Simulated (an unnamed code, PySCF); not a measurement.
Gas-phase reaction in SMILES: [CH-](C)N -> [CH2-]CN
Geometries: B3LYP-D3(BJ)/def2-TZVP minima from the unnamed code (def2-SVP for the largest species), a single conformer each.

Quantity: isomerisation energy (enthalpy at 298 K, with B3LYP-D3(BJ) rigid-rotor harmonic-oscillator terms), in eV. Cores are frozen in MP2, double hybrids, RPA and coupled cluster. Open shells: UHF or UKS. Spin-orbit coupling is left out. Non-relativistic unless marked X2C. Only the aug- sets hold the full diffuse shells that anions need, so the other rows hang on the basis. 

```tsv
level	program	isomerisation energy (eV)
BP86-D3(BJ)/def2-TZVPD	PySCF + dftd3	-0.26
B3LYP-D4/def2-TZVPD	unnamed code + dftd4	-0.26
PBE0/STO-3G	unnamed code	___
PBE0/6-31G*	unnamed code	___
BHLYP/def2-TZVPD	unnamed code	-0.26
TPSSh-D3(BJ)/def2-TZVPD	PySCF + dftd3	___
r2SCANh-D4/def2-TZVPD	unnamed code + dftd4	-0.26
MN15-D3(BJ)/def2-TZVPD	PySCF + dftd3	-0.24
B2GP-PLYP-D3(BJ)/def2-TZVPD	unnamed code + dftd3	-0.28
B2PLYP/def2-TZVPD	unnamed code	-0.28
MP2/6-31G	unnamed code	-0.24
MP2/cc-pVTZ	unnamed code	-0.28
RI-MP2/aug-cc-pVQZ	unnamed code	-0.31
X2C-CCSD(T)/cc-pVTZ-DK	unnamed code	___
```

Task: What belongs in the gaps?

Result: 
- PBE0/STO-3G, isomerisation energy (eV): -0.04
- PBE0/6-31G*, isomerisation energy (eV): -0.19
- TPSSh-D3(BJ)/def2-TZVPD, isomerisation energy (eV): -0.25
- X2C-CCSD(T)/cc-pVTZ-DK, isomerisation energy (eV): -0.27

The unnamed code is a quantum-chemistry and plane-wave program.
